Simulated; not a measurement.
Results of a calculation; reference values are marked as such.
Correlation energies from several functionals, in hartree. Species: Ar [Ar]; Rg [Rn] 5f14 6d10 7s1. Code: a radial shooting solver on a logarithmic mesh with Libxc functionals. Model: non-relativistic Kohn-Sham, LDA (Slater exchange, Perdew-Wang correlation), spin-polarised, spherical densities, point nucleus. Every spin shell is full or empty, so the densities are truly spherical. Functionals are evaluated on that one density, not self-consistently.

| functional | Ar | Rg |
|---|---|---|
| PW92 | -1.4232 | -12.087 |
| VWN5 | -1.4296 | -12.133 |
| PZ | -1.4212 | -12.103 |
| Chachiyo | -1.3974 | -11.967 |
| PBE | -0.70328 | -7.3482 |
| PBEsol | -0.81653 | -8.1624 |
| LYP | -0.75160 | -6.1987 |
| AM05 | -1.2928 | -11.469 |
| OP (B88) | -0.72556 | -6.1185 |
| TPSS | -0.70769 | -7.3415 |
| revTPSS | -0.72498 | -7.3920 |
| SCAN | -0.69222 | -7.4040 |
| r2SCAN | -0.69880 | -7.4024 |
| B95 | -0.81495 | -9.1893 |
| Tao-Mo | -0.64897 | -7.2203 |

Of two timed runs behind this, the shorter needed 0.15 s of wall time and the longer 0.41 s, on one thread (processor not recorded).
